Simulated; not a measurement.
The multiplicity was assumed; other spin states weren't computed. def2 core potentials replace the inner electrons of W. The geometry has C4h symmetry (within 0.05 Å) and had no frequency check at the DFT level, so a distortion to lower symmetry isn't ruled out.

Species: C28H48N12W2 (charge 0, multiplicity 1).

All values below come from PBE-D3(BJ)/def2-SVP. No frequencies were computed at this level.

Input:
```yaml
crystal:
  periodic: [false, false, false]
  atoms:
    - { symbol: W, position_ang: [-0.002896, -0.023701, 1.203054] }
    - { symbol: W, position_ang: [0.028624, 0.024971, -1.229872] }
    - { symbol: C, position_ang: [4.202282, 0.194291, -2.400543] }
    - { symbol: C, position_ang: [2.7573, -0.358484, -2.379206] }
    - { symbol: N, position_ang: [2.099914, -0.127136, -1.149676] }
    - { symbol: C, position_ang: [2.743334, -0.117993, -0.02445] }
    - { symbol: N, position_ang: [2.078804, -0.031717, 1.168541] }
    - { symbol: C, position_ang: [2.791636, -0.058504, 2.413808] }
    - { symbol: C, position_ang: [4.177133, 0.589499, 2.330698] }
    - { symbol: C, position_ang: [4.866478, -0.141463, 1.250491] }
    - { symbol: N, position_ang: [4.14202, -0.01149, -0.01838] }
    - { symbol: C, position_ang: [4.860497, -0.395938, -1.225609] }
    - { symbol: H, position_ang: [4.127033, 1.269981, -2.300172] }
    - { symbol: H, position_ang: [4.684509, -0.079795, -3.350966] }
    - { symbol: H, position_ang: [2.161008, 0.122409, -3.21253] }
    - { symbol: H, position_ang: [2.821053, -1.442894, -2.594121] }
    - { symbol: H, position_ang: [2.186857, 0.449358, 3.181324] }
    - { symbol: H, position_ang: [2.860199, -1.110389, 2.818126] }
    - { symbol: H, position_ang: [4.049469, 1.599572, 2.017438] }
    - { symbol: H, position_ang: [4.68122, 0.541051, 3.278384] }
    - { symbol: H, position_ang: [5.029339, -1.148576, 1.512613] }
    - { symbol: H, position_ang: [5.862213, 0.340644, 1.00404] }
    - { symbol: H, position_ang: [4.994323, -1.496809, -1.29729] }
    - { symbol: H, position_ang: [5.90201, 0.028627, -1.103511] }
    - { symbol: C, position_ang: [-0.176523, 4.170133, -2.372672] }
    - { symbol: C, position_ang: [0.345778, 2.750845, -2.407062] }
    - { symbol: N, position_ang: [0.128364, 2.075319, -1.12554] }
    - { symbol: C, position_ang: [0.100637, 2.771296, 0.018317] }
    - { symbol: N, position_ang: [0.092729, 2.117978, 1.14411] }
    - { symbol: C, position_ang: [0.095943, 2.816905, 2.407507] }
    - { symbol: C, position_ang: [-0.588543, 4.192683, 2.324632] }
    - { symbol: C, position_ang: [0.134979, 4.942793, 1.254665] }
    - { symbol: N, position_ang: [0.072919, 4.146137, -0.021177] }
    - { symbol: C, position_ang: [0.4073, 4.886949, -1.185561] }
    - { symbol: H, position_ang: [-1.271162, 4.155209, -2.277067] }
    - { symbol: H, position_ang: [0.078206, 4.716145, -3.313742] }
    - { symbol: H, position_ang: [-0.120975, 2.173403, -3.1957] }
    - { symbol: H, position_ang: [1.45444, 2.788421, -2.570613] }
    - { symbol: H, position_ang: [-0.47865, 2.171533, 3.161968] }
    - { symbol: H, position_ang: [1.079248, 2.934619, 2.761617] }
    - { symbol: H, position_ang: [-1.635155, 4.015505, 2.055783] }
    - { symbol: H, position_ang: [-0.530598, 4.700212, 3.25208] }
    - { symbol: H, position_ang: [1.167618, 5.114613, 1.511251] }
    - { symbol: H, position_ang: [-0.304839, 5.919288, 1.018978] }
    - { symbol: H, position_ang: [1.510401, 4.994074, -1.27892] }
    - { symbol: H, position_ang: [-0.007833, 5.925034, -1.08464] }
    - { symbol: C, position_ang: [-4.195536, -0.185578, -2.412159] }
    - { symbol: C, position_ang: [-2.776977, 0.353718, -2.381613] }
    - { symbol: N, position_ang: [-2.109981, 0.126595, -1.159001] }
    - { symbol: C, position_ang: [-2.751333, 0.138185, -0.028738] }
    - { symbol: N, position_ang: [-2.116836, 0.040441, 1.130965] }
    - { symbol: C, position_ang: [-2.797317, 0.044622, 2.436634] }
    - { symbol: C, position_ang: [-4.14179, -0.596889, 2.301732] }
    - { symbol: C, position_ang: [-4.909701, 0.122994, 1.259114] }
    - { symbol: N, position_ang: [-4.174828, 0.100546, 0.009203] }
    - { symbol: C, position_ang: [-4.901436, 0.418595, -1.150111] }
    - { symbol: H, position_ang: [-4.168777, -1.28082, -2.293483] }
    - { symbol: H, position_ang: [-4.70502, 0.067048, -3.303983] }
    - { symbol: H, position_ang: [-2.169282, -0.117576, -3.195791] }
    - { symbol: H, position_ang: [-2.838888, 1.438928, -2.623643] }
    - { symbol: H, position_ang: [-2.198585, -0.444771, 3.129623] }
    - { symbol: H, position_ang: [-2.938739, 1.104286, 2.76362] }
    - { symbol: H, position_ang: [-4.021125, -1.615568, 2.018708] }
    - { symbol: H, position_ang: [-4.719184, -0.509484, 3.253286] }
    - { symbol: H, position_ang: [-5.085916, 1.172909, 1.542656] }
    - { symbol: H, position_ang: [-5.854756, -0.304272, 1.027088] }
    - { symbol: H, position_ang: [-4.963603, 1.482472, -1.298897] }
    - { symbol: H, position_ang: [-5.954123, -0.008428, -1.128978] }
    - { symbol: C, position_ang: [0.19544, -4.207187, -2.395275] }
    - { symbol: C, position_ang: [-0.33329, -2.756424, -2.398376] }
    - { symbol: N, position_ang: [-0.13858, -2.119773, -1.157983] }
    - { symbol: C, position_ang: [-0.126187, -2.748524, -0.009029] }
    - { symbol: N, position_ang: [-0.070117, -2.078101, 1.143269] }
    - { symbol: C, position_ang: [-0.092061, -2.765115, 2.424496] }
    - { symbol: C, position_ang: [0.613319, -4.159238, 2.362187] }
    - { symbol: C, position_ang: [-0.137013, -4.937301, 1.22183] }
    - { symbol: N, position_ang: [-0.058646, -4.171472, 0.023343] }
    - { symbol: C, position_ang: [-0.44293, -4.902534, -1.167758] }
    - { symbol: H, position_ang: [1.258414, -4.15578, -2.285978] }
    - { symbol: H, position_ang: [-0.044919, -4.700236, -3.304294] }
    - { symbol: H, position_ang: [0.11405, -2.19649, -3.189769] }
    - { symbol: H, position_ang: [-1.45016, -2.793341, -2.606924] }
    - { symbol: H, position_ang: [0.457344, -2.152394, 3.183396] }
    - { symbol: H, position_ang: [-1.122237, -2.97347, 2.763296] }
    - { symbol: H, position_ang: [1.633793, -4.003998, 2.039848] }
    - { symbol: H, position_ang: [0.55994, -4.685761, 3.222078] }
    - { symbol: H, position_ang: [-1.19, -5.104856, 1.521979] }
    - { symbol: H, position_ang: [0.36098, -5.903903, 1.083256] }
    - { symbol: H, position_ang: [-1.505441, -4.979388, -1.281659] }
    - { symbol: H, position_ang: [-0.015479, -5.952872, -1.090047] }
basis:
  gaussian: { orbitals: def2-svp }
hamiltonian:
  xc: pbe
  dispersion: d3bj
relax:
  max_steps: 150
  f_tol: 0.02
scf:
  lower_state_search: light
```

Output:

```
[...]
relax step   5: F+E_penalty+E_count = -51270.12439704 eV  Δ(F+E_penalty+E_count) = -1.689e-2 eV  max|allowed force component| = 2.117e-2 eV/Å  Δτ_max = 0.0696 Å  (39 SCF iters, accepted)
these checks for a lower state are left out or cut short: starts, cluster_reference, orbital_swaps, neighbouring_geometries, increment
9886 factors; their error is unknown
mean field evaluation 64: about -51266.5764 eV, gradient 5.0e-2 eV
mean field -51265.99734270 eV, -1883.9906530030 hartree, gradient 1.4e-5 eV, S^2 0.000000; 0 other end points of the search recorded, 0 dependent functions left out
reference -51265.99743883 eV, -1883.9906565359 hartree; 164, 164 occupied and 700, 700 virtual orbitals, 9886 factors
relax step   6: F+E_penalty+E_count = -51270.12877616 eV  Δ(F+E_penalty+E_count) = -4.379e-3 eV  max|allowed force component| = 6.773e-2 eV/Å  Δτ_max = 0.0524 Å  (39 SCF iters, accepted)
these checks for a lower state are left out or cut short: starts, cluster_reference, orbital_swaps, neighbouring_geometries, increment
9886 factors; their error is unknown
mean field -51266.00313969 eV, -1883.9908660388 hartree, gradient 1.4e-5 eV, S^2 0.000000; 0 other end points of the search recorded, 0 dependent functions left out
reference -51266.00323588 eV, -1883.9908695736 hartree; 164, 164 occupied and 700, 700 virtual orbitals, 9886 factors
relax step   7: F+E_penalty+E_count = -51270.13380161 eV  Δ(F+E_penalty+E_count) = -5.025e-3 eV  max|allowed force component| = 6.639e-2 eV/Å  Δτ_max = 0.0991 Å  (38 SCF iters, accepted)
these checks for a lower state are left out or cut short: starts, cluster_reference, orbital_swaps, neighbouring_geometries, increment
9886 factors; their error is unknown
mean field -51266.00566579 eV, -1883.9909588710 hartree, gradient 1.3e-5 eV, S^2 0.000000; 0 other end points of the search recorded, 0 dependent functions left out
reference -51266.00576198 eV, -1883.9909624059 hartree; 164, 164 occupied and 700, 700 virtual orbitals, 9886 factors
relax step   8: F+E_penalty+E_count = -51270.13610505 eV  Δ(F+E_penalty+E_count) = -2.303e-3 eV  max|allowed force component| = 5.704e-2 eV/Å  Δτ_max = 0.0559 Å  (39 SCF iters, accepted)
these checks for a lower state are left out or cut short: starts, cluster_reference, orbital_swaps, neighbouring_geometries, increment
9886 factors; their error is unknown
mean field -51266.00756633 eV, -1883.9910287146 hartree, gradient 1.4e-5 eV, S^2 0.000000; 0 other end points of the search recorded, 0 dependent functions left out
reference -51266.00766251 eV, -1883.9910322490 hartree; 164, 164 occupied and 700, 700 virtual orbitals, 9886 factors
relax step   9: F+E_penalty+E_count = -51270.13807155 eV  Δ(F+E_penalty+E_count) = -1.967e-3 eV  max|allowed force component| = 2.918e-2 eV/Å  Δτ_max = 0.0464 Å  (39 SCF iters, accepted)
these checks for a lower state are left out or cut short: starts, cluster_reference, orbital_swaps, neighbouring_geometries, increment
9886 factors; their error is unknown
mean field evaluation 96: about -51266.0074 eV, gradient 1.3e-5 eV
mean field -51266.00743229 eV, -1883.9910237888 hartree, gradient 1.3e-5 eV, S^2 0.000000; 0 other end points of the search recorded, 0 dependent functions left out
reference -51266.00752844 eV, -1883.9910273223 hartree; 164, 164 occupied and 700, 700 virtual orbitals, 9886 factors
relax step  10: F+E_penalty+E_count = -51270.13846926 eV  Δ(F+E_penalty+E_count) = -3.977e-4 eV  max|allowed force component| = 4.239e-2 eV/Å  Δτ_max = 0.0197 Å  (40 SCF iters, accepted)
these checks for a lower state are left out or cut short: starts, cluster_reference, orbital_swaps, neighbouring_geometries, increment
9886 factors; their error is unknown
mean field -51266.00742941 eV, -1883.9910236829 hartree, gradient 1.2e-5 eV, S^2 0.000000; 0 other end points of the search recorded, 0 dependent functions left out
reference -51266.00752555 eV, -1883.9910272161 hartree; 164, 164 occupied and 700, 700 virtual orbitals, 9886 factors
relax step  11: F+E_penalty+E_count = -51270.13868303 eV  Δ(F+E_penalty+E_count) = -2.138e-4 eV  max|allowed force component| = 1.335e-2 eV/Å  Δτ_max = 0.0058 Å  (41 SCF iters, accepted)
9886 factors; their error is unknown
mean field evaluation 128: about -51266.0074 eV, gradient 7.3e-2 eV
mean field -51266.00742941 eV, -1883.9910236829 hartree, gradient 1.2e-5 eV, S^2 0.000000; 2 other end points of the search recorded, 0 dependent functions left out
reference -51266.00752555 eV, -1883.9910272161 hartree; 164, 164 occupied and 700, 700 virtual orbitals, 9886 factors
Total energy: -51270.13877918 eV, -1884.1428479865 hartree
Atom 0 at    -0.003650     0.005586     1.086436 Å, force    -0.002103    -0.001499     0.004714 eV/Å
Atom 1 at    -0.003809     0.004130    -1.087951 Å, force     0.001011    -0.003089     0.006937 eV/Å
Atom 2 at     4.237369     0.353703    -2.411578 Å, force    -0.003960     0.003832    -0.001788 eV/Å
Atom 3 at     2.826226    -0.226954    -2.430128 Å, force     0.006200    -0.003506     0.000138 eV/Å
Atom 4 at     2.140895    -0.076432    -1.156188 Å, force     0.000446    -0.003548     0.001540 eV/Å
Atom 5 at     2.843265    -0.086551    -0.000258 Å, force     0.000591     0.010400    -0.000267 eV/Å
Atom 6 at     2.140943    -0.073638     1.155663 Å, force    -0.002021    -0.004815    -0.005112 eV/Å
Atom 7 at     2.826454    -0.219157     2.430019 Å, force     0.005025    -0.002453     0.000748 eV/Å
Atom 8 at     4.236440     0.363984     2.409261 Å, force    -0.002987     0.003324     0.000556 eV/Å
Atom 9 at     4.985518    -0.242134     1.229993 Å, force    -0.006319    -0.003099    -0.005801 eV/Å
Atom 10 at     4.250541    -0.022141    -0.000405 Å, force     0.003570    -0.001885     0.003022 eV/Å
Atom 11 at     4.985238    -0.248777    -1.229599 Å, force    -0.004390    -0.000964     0.001468 eV/Å
Atom 12 at     4.188041     1.457045    -2.293159 Å, force     0.000607     0.001126    -0.000440 eV/Å
Atom 13 at     4.771319     0.133351    -3.358589 Å, force     0.001309    -0.000251    -0.000901 eV/Å
Atom 14 at     2.219341     0.265298    -3.222826 Å, force    -0.000181     0.001429     0.000189 eV/Å
Atom 15 at     2.883685    -1.308064    -2.715997 Å, force    -0.000871     0.000392    -0.000439 eV/Å
Atom 16 at     2.218640     0.274375     3.221214 Å, force     0.000424     0.002014    -0.000418 eV/Å
Atom 17 at     2.886027    -1.299142     2.719383 Å, force    -0.000907    -0.002086     0.000382 eV/Å
Atom 18 at     4.184988     1.466607     2.286049 Å, force     0.000494     0.004323     0.000807 eV/Å
Atom 19 at     4.770853     0.148718     3.357080 Å, force     0.001991    -0.000791     0.003446 eV/Å
Atom 20 at     5.161685    -1.334652     1.418520 Å, force     0.001184    -0.002243     0.000991 eV/Å
Atom 21 at     5.990042     0.221224     1.115968 Å, force    -0.000505     0.000729     0.001126 eV/Å
Atom 22 at     5.159690    -1.342344    -1.413414 Å, force     0.000510    -0.003212    -0.001115 eV/Å
Atom 23 at     5.990492     0.213351    -1.117440 Å, force     0.000376     0.001340    -0.001184 eV/Å
Atom 24 at    -0.364961     4.242955    -2.413231 Å, force    -0.002310     0.001389    -0.000782 eV/Å
Atom 25 at     0.218868     2.833304    -2.432852 Å, force     0.000110    -0.001521     0.004613 eV/Å
Atom 26 at     0.074939     2.148499    -1.157569 Å, force    -0.003596     0.007170    -0.000971 eV/Å
Atom 27 at     0.083247     2.851852    -0.002158 Å, force     0.004866    -0.003082    -0.003473 eV/Å
Atom 28 at     0.074394     2.150209     1.154188 Å, force    -0.002886    -0.002861    -0.005016 eV/Å
Atom 29 at     0.218250     2.836533     2.428327 Å, force    -0.002537     0.004361    -0.000449 eV/Å
Atom 30 at    -0.366095     4.246053     2.406717 Å, force     0.001644    -0.004270     0.003429 eV/Å
Atom 31 at     0.238735     4.994326     1.226412 Å, force    -0.001042    -0.003677    -0.008812 eV/Å
Atom 32 at     0.015694     4.258974    -0.003158 Å, force     0.002826     0.001278     0.002147 eV/Å
Atom 33 at     0.239784     4.992572    -1.233384 Å, force     0.000546    -0.002468    -0.002731 eV/Å
Atom 34 at    -1.467853     4.191564    -2.291110 Å, force     0.000506    -0.000226    -0.000507 eV/Å
Atom 35 at    -0.148886     4.777037    -3.361204 Å, force     0.000667     0.000137     0.000085 eV/Å
Atom 36 at    -0.275402     2.224451    -3.222798 Å, force    -0.000417     0.000292    -0.001203 eV/Å
Atom 37 at     1.298617     2.892655    -2.723098 Å, force     0.000570    -0.000022    -0.000475 eV/Å
Atom 38 at    -0.275714     2.228761     3.219249 Å, force    -0.001286    -0.000601     0.001460 eV/Å
Atom 39 at     1.297864     2.896805     2.718556 Å, force     0.003790    -0.000081     0.000719 eV/Å
Atom 40 at    -1.468737     4.194008     2.284550 Å, force    -0.005879    -0.000083    -0.000562 eV/Å
Atom 41 at    -0.150325     4.781257     3.353916 Å, force     0.001058     0.002906     0.005086 eV/Å
Atom 42 at     1.331654     5.169563     1.412969 Å, force     0.004563     0.001263     0.001506 eV/Å
Atom 43 at    -0.223952     5.999083     1.112587 Å, force    -0.001667     0.001617     0.001751 eV/Å
Atom 44 at     1.332995     5.167236    -1.419941 Å, force    -0.000202    -0.000186     0.000431 eV/Å
Atom 45 at    -0.222598     5.997723    -1.121537 Å, force    -0.001187     0.000643    -0.000033 eV/Å
Atom 46 at    -4.243080    -0.361469    -2.410555 Å, force    -0.002604    -0.000367     0.003831 eV/Å
Atom 47 at    -2.834480     0.224870    -2.430964 Å, force    -0.001270     0.002975    -0.002846 eV/Å
Atom 48 at    -2.148709     0.081658    -1.156399 Å, force     0.006259     0.000957    -0.002800 eV/Å
Atom 49 at    -2.850780     0.090252    -0.000524 Å, force    -0.013350    -0.003502     0.005396 eV/Å
Atom 50 at    -2.148642     0.082209     1.155440 Å, force     0.007168     0.001364    -0.002899 eV/Å
Atom 51 at    -2.834324     0.224780     2.430197 Å, force     0.001128    -0.000698    -0.004449 eV/Å
Atom 52 at    -4.242908    -0.361439     2.409390 Å, force     0.001225     0.001281     0.000903 eV/Å
Atom 53 at    -4.992689     0.242699     1.229547 Å, force     0.001632    -0.001586    -0.002870 eV/Å
Atom 54 at    -4.258031     0.020387    -0.000388 Å, force     0.005405     0.003845    -0.001155 eV/Å
Atom 55 at    -4.992913     0.242298    -1.230164 Å, force     0.001372     0.000149    -0.007487 eV/Å
Atom 56 at    -4.189629    -1.464236    -2.288186 Å, force     0.000103     0.000407    -0.001233 eV/Å
Atom 57 at    -4.778445    -0.146309    -3.358029 Å, force     0.001132    -0.000066     0.000021 eV/Å
Atom 58 at    -2.225277    -0.267822    -3.221667 Å, force    -0.000408    -0.000831    -0.000003 eV/Å
Atom 59 at    -2.896150     1.304661    -2.720996 Å, force     0.000264    -0.001469     0.000694 eV/Å
Atom 60 at    -2.225021    -0.268478     3.220382 Å, force    -0.000492    -0.001280     0.001982 eV/Å
Atom 61 at    -2.895726     1.304272     2.720623 Å, force    -0.000608     0.003500     0.001418 eV/Å
Atom 62 at    -4.189474    -1.463971     2.286845 Å, force     0.000138    -0.006037    -0.000486 eV/Å
Atom 63 at    -4.777872    -0.146681     3.356914 Å, force    -0.003349     0.001490     0.006062 eV/Å
Atom 64 at    -5.169043     1.335385     1.416485 Å, force    -0.000874     0.004795     0.000846 eV/Å
Atom 65 at    -5.997107    -0.221002     1.116654 Å, force    -0.000693    -0.001923     0.000795 eV/Å
Atom 66 at    -5.170038     1.335037    -1.417330 Å, force     0.000220    -0.000738     0.001192 eV/Å
Atom 67 at    -5.997014    -0.222192    -1.117585 Å, force    -0.000925    -0.000680     0.001110 eV/Å
Atom 68 at     0.354628    -4.236429    -2.408163 Å, force     0.003463    -0.000192     0.000092 eV/Å
Atom 69 at    -0.230950    -2.827445    -2.428328 Å, force    -0.002801    -0.004909    -0.001996 eV/Å
Atom 70 at    -0.083133    -2.140886    -1.154833 Å, force    -0.000687     0.006023     0.000421 eV/Å
Atom 71 at    -0.091990    -2.842244     0.001544 Å, force     0.001746    -0.011349     0.003319 eV/Å
Atom 72 at    -0.081826    -2.139383     1.157077 Å, force     0.000112     0.007147    -0.005103 eV/Å
Atom 73 at    -0.225440    -2.823882     2.432239 Å, force    -0.000112    -0.002390    -0.001943 eV/Å
Atom 74 at     0.357716    -4.233785     2.412252 Å, force    -0.003582    -0.000253    -0.003372 eV/Å
Atom 75 at    -0.248302    -4.983156     1.232817 Å, force     0.002849     0.003631     0.006202 eV/Å
Atom 76 at    -0.025201    -4.249604     0.002529 Å, force    -0.002056     0.004914    -0.004498 eV/Å
Atom 77 at    -0.247422    -4.985608    -1.226669 Å, force    -0.000122     0.005886    -0.001570 eV/Å
Atom 78 at     1.457615    -4.183126    -2.287724 Å, force    -0.000125    -0.000311    -0.001306 eV/Å
Atom 79 at     0.137812    -4.772091    -3.355055 Å, force    -0.000183     0.000091    -0.000629 eV/Å
Atom 80 at     0.259575    -2.219273    -3.221155 Å, force     0.001178    -0.000921     0.000346 eV/Å
Atom 81 at    -1.311723    -2.888823    -2.714813 Å, force     0.001285     0.000689     0.000252 eV/Å
Atom 82 at     0.269166    -2.215186     3.222082 Å, force     0.001360    -0.000535     0.000985 eV/Å
Atom 83 at    -1.304988    -2.883124     2.723029 Å, force    -0.003408     0.000502     0.000854 eV/Å
Atom 84 at     1.460293    -4.182783     2.289280 Å, force     0.006856    -0.000357     0.000473 eV/Å
Atom 85 at     0.141836    -4.767690     3.360147 Å, force    -0.000413    -0.002923     0.005323 eV/Å
Atom 86 at    -1.341217    -5.157534     1.420439 Å, force    -0.004168    -0.000842    -0.000066 eV/Å
Atom 87 at     0.213680    -5.988440     1.120525 Å, force     0.001588    -0.000568     0.000122 eV/Å
Atom 88 at    -1.340114    -5.163485    -1.412477 Å, force    -0.002973    -0.000892    -0.000307 eV/Å
Atom 89 at     0.217715    -5.989331    -1.113391 Å, force     0.001087    -0.001472    -0.000430 eV/Å
Dipole moment:     0.000461    -0.001088     0.000724 e Å
```

Cost: very roughly 40 core-minutes.
